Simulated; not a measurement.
Reactions of `C#C[SiH2]C#N`.

Gas-phase electronic energies from the program, PBE0-D4/def2-TZVP geometries. CCSD(T)/CBS is the MP2 limit (def2-TZVPP, def2-QZVPP) plus CCSD(T) − MP2 in def2-TZVPP, frozen cores. This one scheme is used for every species, atoms too. Functionals use def2-TZVPP. Open shells (•) are unrestricted, without spin–orbit coupling. Spin–orbit coupling would lower the free atoms: a little for C, Si. Bonds to Se are less sure, by a few kJ/mol each and by 10 to 20 or more in all where they break to atoms, as the def2 sets lack core-valence functions. Scalar relativity is left out up to krypton. Each species was taken in one conformer, which may not be the lowest.

```tsv
reaction	CCSD(T)/CBS(def2) (kJ/mol)
`C#C[SiH2]C#N` + `OCO` → `N#COCO` + `C#C[SiH3]`	?
`C#C[SiH2]C#N` + H₂ → `N#C[SiH3]` + `C#C`	15
`C#C[SiH2]C#N` + PH₃ → `N#C[SiH2]P` + `C#C`	14
`C#C[SiH2]C#N` → `C#CC#N` + `[SiH2]`	?
`C#C[SiH2]C#N` → 3 C• + 3 H• + N• + Si•	3467
`C#C[SiH2]C#N` + H–F → `C#C[SiH2]F` + `C#N`	-95
`C#C[SiH2]C#N` + `[SiH3]S` → `C#C[SiH2]S[SiH3]` + `C#N`	-31
`C#C[SiH2]C#N` + `BO` → `BO[SiH2]C#C` + `C#N`	?
`C#C[SiH2]C#N` + `[SiH3][SeH]` → `C#C[Se][SiH3]` + `N#C[SiH3]`	72
`C#C[SiH2]C#N` + `N[SiH3]` → `N#C[SiH2]N[SiH3]` + `C#C`	-32
```

**Question.** Fill in the missing values. (An estimate is asked.)

**Answer.** The calculation gave: `C#C[SiH2]C#N` + `OCO` → `N#COCO` + `C#C[SiH3]`: +128.8 kJ/mol; `C#C[SiH2]C#N` → `C#CC#N` + `[SiH2]`: +320.7 kJ/mol; `C#C[SiH2]C#N` + `BO` → `BO[SiH2]C#C` + `C#N`: -49.8 kJ/mol.

Largest T1 diagnostic: 0.015, for `C#CC#N`.

Wall-clock times of runs on species here (2 to 11 atoms): PBE0-D4/def2-TZVPP single point (22 runs), 0.05 to 3.4 s each; PBE0-D4/def2-TZVP vibrational analysis (20 runs), 0.15 s to 4.4 min each. They ran on 2 to 4 threads of various AMD EPYC, Arm Neoverse and Intel Xeon processors (where recorded). Some hosts were shared with other jobs. The program was a development build.
